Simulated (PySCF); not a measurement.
Input for PySCF:
```python
from pyscf import gto, scf, dft, solvent

mol = gto.M(
    atom='''
C     2.41380901    0.05171051   -0.34214478
O     1.31858145    0.77329177    0.14330769
C     0.13058013    0.70596588   -0.49069340
C    -0.79893146   -0.51123259    0.14278122
C    -2.01121668   -0.67647520   -0.73832560
O    -1.16305750   -0.18059531    1.40335013
H     3.30422362    0.66366058   -0.16594986
H     2.54817861   -0.86867546    0.24410781
H     2.32255188   -0.19580282   -1.40215568
H    -0.44139039    1.61249080   -0.27271736
H     0.20174438    0.49697897   -1.56297785
H    -0.11934821   -1.37791593    0.09089244
H    -2.66051379    0.19451155   -0.68285059
H    -1.74349421   -0.87628918   -1.77044620
H    -2.58937928   -1.52009453   -0.35428801
H    -0.47221014   -0.29024722    2.07341824
''',
    basis='6-31g',
    charge=1,
    spin=1,
    verbose=3,
)

mf = dft.UKS(mol)
mf.xc = 'b3lyp'
mf = mf.PCM()
mf.with_solvent.method = 'IEF-PCM'
mf.with_solvent.eps = 19.264
mf.with_solvent.vdw_scale = 1.0
mf.kernel()
```

Question: Give the <S^2> at the level PySCF with B3LYP/6-31G, IEF-PCM(2-propanol).

Answer: 0.753

Question: What is the computed total energy (B3LYP/6-31G, IEF-PCM(2-propanol))?

Answer: -308.5640 Eh

Question: Predict the number of basis functions from B3LYP/6-31G, IEF-PCM(2-propanol).

Answer: 74

Question: What is the computed Mulliken (on the basis functions themselves) charges in atom order (B3LYP/6-31G, IEF-PCM(2-propanol))?

Answer: C1 -0.20, O2 -0.38, C3 -0.03, C4 0.10, C5 -0.41, O6 -0.52, H7 0.23, H8 0.23, H9 0.21, H10 0.26, H11 0.24, H12 0.24, H13 0.19, H14 0.18, H15 0.20, H16 0.47

These values belong to the state on which the SCF converged, which isn't shown to be the lowest.

Question: Roughly what does it cost on one core?

Answer: roughly 2.3 core-minutes.
